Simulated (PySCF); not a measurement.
## Finite-field polarisability of Se⁻ (selenium, charge -1)

[Ar] 3d10 4s2 4p5, 2P determinant. All numbers are calculated (PySCF 2.14, no relativity, point nucleus, in def2-TZVPPD (7s6p5d1f, 57 functions)). Frozen: [Ar] 3d10. Energy changes in a uniform field (μhartree):

```csv
axis,F (au),HF,MP2,CCSD,CCSD(T)
x,0.0021,-98.776,-105.419,-104.886,-106.989
x,0.0042,-395.215,-421.827,-419.710,-428.137
y,0.0018,-95.675,-103.419,-103.057,-105.857
y,0.0036,-382.907,-413.904,-412.487,-423.699
```

By symmetry the remaining axis equals y.

Problem. Derive α along x at CCSD(T) from the two fields.

Solution. With ΔE = −αF²/2 − γF⁴/24, α = −(16 ΔE(F) − ΔE(2F))/(6F²) = 48.51 bohr³.

Problem. And the mean polarisability at each level?

Solution. The components xx, yy, zz at CCSD(T) are 48.51, 65.33, 65.33, the third axis being equal by symmetry to one of the two computed. Means: HF 54.30, MP2 58.49, CCSD 58.26, CCSD(T) 59.72 bohr³.

The polarisability of an anion needs two sets of diffuse s and p functions; this basis lacks them, so these values show the method and not the converged property.
